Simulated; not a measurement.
Q: Species: At31+. Configuration: [Ar] 3d10 4s2 4p5.75 4d10 4f8 5p0.25 (fractional occupations, a model configuration). Method: scalar-relativistic Kohn-Sham, PBE, spin-polarised, spherical densities, finite nucleus; open shells are filled with parallel spins first (spin-orbit coupling, left out, can overturn this in heavy ions); Fermi nuclear charge, rms radius 5.5391 fm; computed with a radial shooting solver on a logarithmic mesh with Libxc functionals. Some entries of the table are withheld. Estimate them.

orbital,occ.,eigenvalue (hartree),<1/r> (bohr^-1),r(max) (bohr)
1s up,1,-3561.723,107.2,0.009303
1s down,1,-3561.711,107.2,0.009302
2s up,1,-677.4849,25.21,0.05433
2s down,1,-677.4684,25.21,0.05433
2p up,3,-582.2575,21.86,0.04555
2p down,3,-582.2391,21.86,0.04555
3s up,1,-194.2583,9.357,0.1532
3s down,1,-193.9746,9.368,0.1531
3p up,3,-167.1932,8.395,0.1540
3p down,3,-166.8994,8.406,0.1539
3d up,5,-140.8837,7.852,0.1255
3d down,5,-140.6568,7.862,0.1254
4s up,1,-72.75812,4.188,0.3382
4s down,1,-72.32539,4.179,0.3384
4p up,3,-63.51491,3.788,0.3558
4p down,2.75,-63.10580,3.778,0.3560
4d up,5,-53.40435,3.478,(1)
4d down,5,-52.99952,3.467,(2)
4f up,7,-42.73232,3.198,0.3056
4f down,1,-42.27911,3.189,0.3064
5p up,0.25,-32.97279,1.993,0.7014
5p down,0,-32.77149,1.986,0.7035

A: 
(1) 4d up r(max) (bohr): 0.3560
(2) 4d down r(max) (bohr): 0.3564

Timing: the run behind this took 0.23 s on one thread (processor not recorded).
